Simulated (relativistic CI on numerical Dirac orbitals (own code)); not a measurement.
## No36+: sensitivity of the levels to the model

Base calculation: Dirac-Coulomb-Breit CI, KLI orbitals optimised for each configuration, a model potential for QED, unscaled Slater integrals.

Configurations in the expansion (outside the closed core [Kr] 4d10): 4f14 5s2 5p4, 4f14 5s 5p5, 4f14 5s2 5p3 5d, 4f14 5p6, 4f14 5s2 5p3 5f, 4f14 5s 5p4 5d, 4f14 5s2 5p3 5g, 4f14 5s 5p4 5f, 4f13 5s2 5p5, 4f14 5p5 5d, 4f14 5s2 5p2 5d 5f, 4f14 5s 5p3 5d2, 4f14 5s 5p4 5g, 4f14 5s2 5p3 6s, 4f14 5s2 5p3 6p, 4f14 5p5 5f, 4f14 5p5 6s, 4f14 5s2 5p2 5f 6s, 4f14 5s 5p3 5d 6s, 4f13 5s2 5p4 5d, 4f14 5s 5p4 6s, 4f14 5s2 5p3 6d, 4f14 5s2 5p2 5d2, 4f14 5s2 5p 5d3, 4f14 5s2 5p 5d2 5f, 4f14 5s 5p2 5d3, 4f14 5s2 5p 5d2 5g, 4f14 5s 5p2 5d2 5f, 4f14 5p4 5d2, 4f14 5p3 5d3, 4f14 5p3 5d2 5f, 4f14 5p3 5d2 5g, 4f14 5s2 5p2 6s2, 4f14 5s2 5p 5d 6s2, 4f14 5s2 5p 5f 6s2, 4f14 5s 5p2 5d 6s2, 4f14 5s2 5p 5g 6s2, 4f14 5s 5p2 5f 6s2. Double excitations out of closed p, d and f shells are left out; levels of such configurations are missing from the list, as are those of other unlisted configurations, and high levels can miss mixing partners. These lack a partner that the ground configuration has and come out too high: 4f13 5s2 5p4 5d, 4f14 5s 5p4 5g, 4f14 5s2 5p3 6s, 4f14 5s2 5p3 6p, 4f14 5s 5p4 6s.

Variants: (1) Breit term removed. Shifts of the energy above 4f14 5s2 5p4 3P_2, in cm⁻¹, for the lowest level and the first level of each name with at least 55 % of one term (blank where a level changes its place among those of its configuration and J or its character, or is not in the variant):

| Level | Base | Δ(1) |
| --- | --- | --- |
| 4f14 5s2 5p4 3P_2 | 0 | 0 |
| 4f14 5s2 5p4 1S_0 | 56531 | -77 |
| 4f14 5s2 5p3 5d 3P°_0 | 1097352 | +2140 |
| 4f14 5s2 5p4 3P_1 | 1102314 | +11020 |
| 4f14 5s2 5p4 1D_2 | 1128754 | +11166 |
| 4f14 5s 5p5 3P°_2 | 1843093 | +3284 |
| 4f14 5s2 5p2 5d2 3P_0 | 2250089 | +4631 |
| 4f14 5s2 5p4 3P_0 | 2253430 | +21964 |
| 4f14 5s2 5p3 5d 3G°_5 | 2394676 | +17326 |
| 4f14 5s 5p5 3P°_0 | 2957549 | +14651 |
| 4f14 5s 5p4 5d 3D_1 | 2972254 | +5893 |

At this charge energies of transitions that change n are usually good to better than 1 %, and those within a shell (Δn = 0) to a few per cent.

Ionisation energy from the two ground configurations alone: base 1298.3 eV; Breit term removed 1299.62 eV. The NIST ASD value (theoretical) is 1300 eV.

LS names give the leading component of a level, which can be under half, so a name can repeat, a term be missing and a line seem to break the LS rules.

Run times: of two timed runs behind this, the shorter took 9.4 s of wall time and the longer 11 s, on one thread of Intel Xeon 6975P-C (Granite Rapids). The hosts were shared with other jobs.
